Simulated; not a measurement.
Values are calculated unless marked as measured or tabulated.
Au+, 78 electrons, occupied as [Kr] 4d10 4f14 5s1.5 5p6 5d10 6s0.5 (fractional occupations, a model configuration).

Level of theory: scalar-relativistic Kohn-Sham, LDA (Slater exchange, Perdew-Wang correlation), spin-unpolarised, spherical densities, point nucleus (a radial shooting solver on a logarithmic mesh with Libxc functionals).

Energy parts (hartree):
part                       energy
total                 -18999.0805
kinetic                21257.5061
electron-nucleus      -47256.1952
Hartree                 7350.9887
exchange-correlation    -351.3801

Orbitals (lengths in bohr, moments of r in powers of bohr; r(max) is where P^2 peaks):
orbital  occ.  eigenvalue (hartree)      <r>   r(max)
1s          2             -2967.009  0.01687  0.01042
2s          2             -523.9117  0.07115  0.06020
2p          6             -453.1102  0.06426  0.04982
3s          2             -123.9882   0.1840   0.1697
3p          6             -103.4577   0.1852   0.1691
3d         10             -81.50419   0.1677   0.1376
4s          2             -27.24020   0.4072   0.3828
4p          6             -20.50664   0.4338   0.4029
4d         10             -12.42493   0.4585   0.4104
4f         14              -3.44485   0.4979   0.3748
5s        1.5              -4.41785   0.9231   0.8456
5p          6              -2.61609    1.066   0.9491
5d         10              -0.63466    1.535    1.201
6s        0.5              -0.52307    2.571    2.203
6p          0              -0.26693    3.482    2.915
7s          0              -0.12069    6.820    6.073

The highest occupied level is 6s at -14.233 eV. Summed over all electrons, <r^2> = 49.79 bohr^2, which gives a Langevin (diamagnetic) susceptibility term of -39.4 x 10^-6 cm^3/mol.

Cost: the run behind this needed 0.17 s of wall time on one thread (processor not recorded).
